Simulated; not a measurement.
Reaction (redistribution): `C[NH][Ga]([F])[F]` + `CC[SiH3]` → `C[CH2][Ga]([F])[F]` + `CN[SiH3]`

Computed with an electronic-structure code on PBE0-D4/def2-TZVP structures; ΔE is electronic, products minus reactants. CBS: MP2 limit from def2 TZ/QZ plus the TZ coupled-cluster correction, frozen cores. Functionals use def2-TZVPP. B3LYP here is the variant with VWN-RPA as its local correlation; programs differ in this. For Ga outer-core shells are correlated without core-valence functions, which leaves a few kJ/mol of doubt a bond. Scalar relativity is left out up to krypton. Each species was taken in one conformer, which may not be the lowest.

| level | ΔE (kJ/mol) | difference from CCSD(T)/CBS |
| --- | --- | --- |
| PBE0-D4 | -14.2 | 0.2 |
| B3LYP-D4 | -17.7 | -3.3 |
| r2SCANh-D4 | -13.8 | 0.6 |
| r2SCAN0-D4 | -13.5 | 0.9 |
| BHLYP-D4 | -15.9 | -1.5 |
| ωB97M-V | -16.4 | -2.0 |
| B2PLYP | -14.3 | 0.1 |
| PBE-QIDH | -10.9 | 3.5 |
| PBE | -16.3 | -1.9 |
| revPBE | -16.6 | -2.2 |
| BLYP | -20.1 | -5.7 |
| HF/def2-SVP | -3.5 | 10.9 |
| MP2/def2-SVP | 2.6 | 17.0 |
| CCSD/def2-TZVPP | -9.1 | 5.3 |
| MP2/def2-QZVPP | -12.8 | 1.6 |
| HF/CBS(def2) | -11.8 | 2.6 |
| CCSD(T)/CBS | -14.4 | 0 |

Problem. What do rigid-rotor, harmonic-oscillator terms from PBE0-D4/def2-TZVP frequencies (298.15 K, 1 bar) make of the CCSD(T)/CBS value? (Estimate.)

Solution. The program gave: ΔZPE = -0.1 kJ/mol, ΔH = -14.1 kJ/mol, ΔS = 11 J/(mol·K), ΔG = -17.3 kJ/mol. Modes under 50 cm⁻¹ make the entropy rough.

Largest T1 diagnostic among the species: 0.013.

At CCSD(T), def2-SVP lies +17.5 kJ/mol from the extrapolated value and def2-TZVPP +5.6 kJ/mol. Leaving LDA and LC-ωPBE aside and taking each functional with its dispersion term where it has one, the values, not all of them listed here, spread over 8.2 kJ/mol, from BLYP-D4 to PBE-QIDH. From BLYP to BHLYP (50 % exact exchange), in def2-TZVPP and without D4, ΔE moves by +3.8 kJ/mol.

CCSD(T)/CBS has its own doubt, a few kJ/mol and more with outer-core shells, so smaller differences from it don't rank the levels.

Wall times of runs on species here (9 to 11 atoms): BLYP-D4/def2-TZVPP single point (4 runs), 1.7 to 3 s each; BHLYP-D4/def2-TZVPP single point (4 runs), 2.8 to 4.6 s each; B3LYP-D4/def2-TZVPP single point (4 runs), 3.8 to 8 s each; B97M-V/def2-TZVPP single point (4 runs), 8 to 11 s each; MP2/def2-QZVPP single point (4 runs), 19 to 35 s each; PBE0-D4/def2-TZVP vibrational analysis (4 runs), 1.7 to 2.8 min each. They ran on 2 to 4 threads of Arm Neoverse V1 (where recorded). Some hosts were shared with other jobs. The program was a development build.
